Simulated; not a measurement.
Several starts with the same atoms were relaxed. Se2F2. Multiplicity 1 throughout.

Level of theory: B3LYP (VWN5)-D3(BJ)/def2-TZVP, restricted.

```tsv
	start	first stationary point	final structure	point group	ΔE (kcal/mol)
A	cis-bent	first-order saddle (C2v; mode on F; against the end: Se–Se 2.47 against 2.21 Å; sorted bond angles differing by up to 10°; F–Se–Se–F torsions 0° against 89°)	network as at the start; a twisted (dihedral 89°) chain F–Se–Se–F F[Se][Se]F	C2	0.0
B	one intended bridge	first-order saddle (C2h; mode on F; against the end: Se–Se 2.43 against 2.21 Å; sorted bond angles differing by up to 13°; F–Se–Se–F torsions 180° against 89°)	a twisted (dihedral 89°) chain F–Se–Se–F F[Se][Se]F	C2	0.0
C	two intended bridges, planar ring	saddle of order 1 or more (D2h; mode on F)	unit of FSe + FSe held by two long Se···F bonds of 2.51 Å each	C2h	74.1
D	two intended bridges, folded	saddle of order 1 or more (D2h; mode on F)	unit of FSe + FSe held by two long Se···F bonds of 2.51 Å each	C2h	74.1
E	trans-bent	first-order saddle (C2h; mode on F; against the end: Se–Se 2.43 against 2.21 Å; sorted bond angles differing by up to 13°; F–Se–Se–F torsions 180° against 89°)	network as at the start; a twisted (dihedral 89°) chain F–Se–Se–F F[Se][Se]F	C2	0.0
F	linear	saddle of order 2 (D∞h; mode on F/Se; against the end: Se–Se 2.57 against 2.21 Å; sorted bond angles differing by up to 75°)	network as at the start; a twisted (dihedral 89°) chain F–Se–Se–F F[Se][Se]F	C2	0.0
G	twisted	minimum	network as at the start; a twisted (dihedral 89°) chain F–Se–Se–F F[Se][Se]F	C2	0.0
```

A symmetric start tends to keep its symmetry and may stop on a saddle point; such points were followed down their imaginary modes. ΔE is the electronic energy of the final structure above the lowest one found. Bonds are judged by distance (1.2 times the sum of covalent radii, 1.32 for bridging hydrogen, 1.5 where pieces are held stiffly; atoms across a flat four-ring of two O, N, S or halogen bridges, and doubly bridged s-block atoms, are not joined). These are local relaxations, not a global search.
C, D: The multiplicity was held at 1; other spin states were not compared, and one may lie lower.
F: Runs at its linear first point give bends that are not degenerate, as for one component of a Π or Δ state.
